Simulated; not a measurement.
Reaction (redistribution): `B[SiH2]CCl` + `C[SiH2]S[SiH3]` → `BS[SiH2]C` + `[SiH3][SiH2]CCl`

Program: an electronic-structure code. Geometries: PBE0-D4/def2-TZVP. ΔE: electronic, gas phase. CBS: MP2 limit from def2 TZ/QZ plus the TZ coupled-cluster correction, frozen cores. DFT in def2-TZVPP. B3LYP here is the variant with VWN-RPA as its local correlation; programs differ in this. One conformer a species, not always the lowest. Close contacts that the SMILES don't draw, and that count in the energies: Cl···B 2.22 Å in `B[SiH2]CCl`.

```csv
level,ΔE (kJ/mol),difference from CCSD(T)/CBS
r2SCAN-D4,-53.0,0.3
ωB97X-V,-54.0,-0.7
ωB97M-V,-48.1,5.2
PBE,-54.9,-1.6
r2SCAN,-53.6,-0.3
PBE0,-54.0,-0.7
B3LYP,-65.5,-12.2
HF/def2-TZVPP,-77.2,-23.9
MP2/def2-TZVPP,-49.8,3.5
CCSD/def2-TZVPP,-59.7,-6.4
HF/def2-QZVPP,-77.0,-23.7
MP2/def2-QZVPP,-48.0,5.3
SCS-MP2/def2-QZVPP,-53.3,0.0
HF/CBS(def2),-77.0,-23.7
MP2/CBS(def2),-46.8,6.5
CCSD/CBS(def2),-56.7,-3.4
CCSD(T)/CBS,-53.3,0
```

Largest T1 diagnostic among the species: 0.013.

The D4 term adds +6.0 kJ/mol with B3LYP and +2.9 kJ/mol with PBE0; it sums over pairs of atoms, weighted by their polarisabilities, and B3LYP, whose exchange is more repulsive, gets the larger term. In def2-TZVPP, CCSD(T) changes the Hartree–Fock value by +20.8 kJ/mol (the triples alone add +3.4 kJ/mol) and MP2 changes it by +27.4 kJ/mol.

CCSD(T)/CBS has its own doubt, a few kJ/mol and more with outer-core shells, so smaller differences from it don't rank the levels.

Wall times of runs on species here (10 to 12 atoms): PBE0-D4/def2-TZVPP single point (4 runs), 1.2 to 4.1 s each; wB97X-V/def2-TZVPP single point (4 runs), 2.8 to 11 s each; MP2/def2-QZVPP single point (4 runs), 7.5 to 30 s each; PBE0-D4/def2-TZVP vibrational analysis (3 runs), 55 s to 2.9 min each. They ran on 2 to 4 threads of various AMD EPYC, Arm Neoverse and Intel Xeon processors. The hosts were shared, so the times are rough. The program was a development build.
